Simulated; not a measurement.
A made-up structure of CH₃B₂O, doublet:

B1  (0.144, 0.228, -1.136)
C2  (-0.501, -0.131, 0.196)
B3  (0.260, -0.248, 1.488)
O4  (0.883, -0.329, 2.520)
H5  (1.226, -0.192, -1.423)
H6  (1.523, -0.717, 3.137)
H7  (-1.579, -0.271, 0.257)
(Å)

It is relaxed with PBE-D4/def2-SVP and then PBE0-D4/def2-TZVP. Atoms count as bonded within 1.22 times the sum of their covalent radii (H–H: 0.88 Å). The end point is not checked to be a true minimum.

Q: Does its bonding change? (A judgement: the text doesn't fix the answer.)

A: Computed: Yes. Formed: B1–B3; broken: none.

Where it ends: The first stage lowers the energy by 1.80 eV in 17 steps. It ends as CH₃B₂O ([OH][B]1[BH][CH]1):
```xyz
7
angstrom
B 0.4784 -0.1603 -0.4619
C -0.7405 -0.1247 0.2513
B 0.2653 -0.2793 1.2775
O 0.7523 -0.4117 2.5166
H 1.3110 -0.1573 -1.3009
H 1.7056 -0.4888 2.5936
H -1.8158 -0.0376 0.1632
```

Labels in which every atom is bracketed show which atoms are joined, not bond orders.

For scale, one of the runs: PBE0-D4/def2-TZVP relaxation, 142 basis functions, launched by `dft run in.yaml --threads 2 --pin off --events-out ev --progress --plain --max-ram 4352MiB`. Hardware: 2 CPU threads of an Arm Neoverse V2, shared host. Wall time about 15 s.
